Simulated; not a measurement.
Consider the substitution at a C–C bond: `CC#CC[SiH3]` + `OBF` → `FBOC[SiH3]` + `C#CC`.

Isolated molecules relaxed with PBE0-D4/def2-TZVP; ΔE leaves out vibrations. CCSD(T)/CBS is the MP2 limit (def2-TZVPP, def2-QZVPP) plus CCSD(T) − MP2 in def2-TZVPP, frozen cores. This one scheme is used for every species. One conformer a species, not always the lowest.

| species | SCS-MP2/def2-TZVPP energy (Eh) |
| --- | --- |
| `CC#CC[SiH3]` | -445.85960 |
| `OBF` | -200.93554 |
| `FBOC[SiH3]` | -530.36920 |
| `C#CC` | -116.39212 |

(1) Work out ΔE.

Largest T1 diagnostic among the species: 0.013.

Answers

(1) ΔE = (-530.36920) + (-116.39212) − (-445.85960) − (-200.93554) = 0.03382 Eh = +88.8 kJ/mol. CCSD(T)/CBS gives +85.9 kJ/mol.

In def2-TZVPP, CCSD(T) changes the Hartree–Fock value by +3.7 kJ/mol (the triples alone add +0.1 kJ/mol) and MP2 changes it by +14.4 kJ/mol. From PBE to PBE0 (25 % exact exchange), in def2-TZVPP and without D4, ΔE moves by +3.4 kJ/mol.

Wall-clock times of runs on species here (5 to 13 atoms): PBE0-D4/def2-TZVPP single point (4 runs), 0.75 to 3.2 s each; CCSD(T)/def2-TZVPP single point (4 runs), 7 s to 3.1 min each. They ran on 2 to 4 threads of Arm Neoverse V1 (where recorded). Some hosts were shared with other jobs. The program was a development build.
